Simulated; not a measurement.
Results of a calculation; reference values are marked as such.
Lr XXIV, 80 electrons, occupied as [Xe] 4f14 5d10 5f1 6s1. Level of theory: scalar-relativistic Kohn-Sham, BLYP, spin-polarised, spherical densities, finite nucleus; open shells are filled with parallel spins first (spin-orbit coupling, left out, can overturn this in heavy ions); Fermi nuclear charge, rms radius 5.95 fm (estimated from 0.836 A^(1/3) + 0.57 fm) (a radial shooting solver on a logarithmic mesh with Libxc functionals).

Normalised radial functions P(r) = r R(r), r in bohr:

| r | 5d up |
|---|---|
| 0.001115 | 0.0001 |
| 0.001475 | 0.0002 |
| 0.001936 | 0.0003 |
| 0.002562 | 0.0007 |
| 0.003362 | 0.0013 |
| 0.004449 | 0.0027 |
| 0.005839 | 0.0055 |
| 0.007726 | 0.0111 |
| 0.01014 | 0.0217 |
| 0.01342 | 0.0426 |
| 0.01761 | 0.0794 |
| 0.0233 | 0.1447 |
| 0.03059 | 0.2445 |
| 0.04047 | 0.3867 |
| 0.05312 | 0.5388 |
| 0.07029 | 0.6357 |
| 0.09226 | 0.5525 |
| 0.1221 | 0.1791 |
| 0.1602 | -0.3974 |
| 0.2103 | -0.8460 |
| 0.2783 | -0.7019 |
| 0.3653 | 0.1286 |
| 0.4833 | 1.1291 |
| 0.6344 | 1.4878 |
| 0.8394 | 1.0699 |
| 1.102 | 0.4514 |
| 1.458 | 0.0970 |
| 1.913 | 0.0098 |
| 2.532 | 0.0003 |

5d up: eigenvalue -678.32 eV, 2 radial nodes at r = 0.134, 0.353 bohr, <r> = 0.647 bohr, 90 % of the charge inside 0.921 bohr.

Cost: the run behind this took 0.29 s of wall time on one thread (processor not recorded).
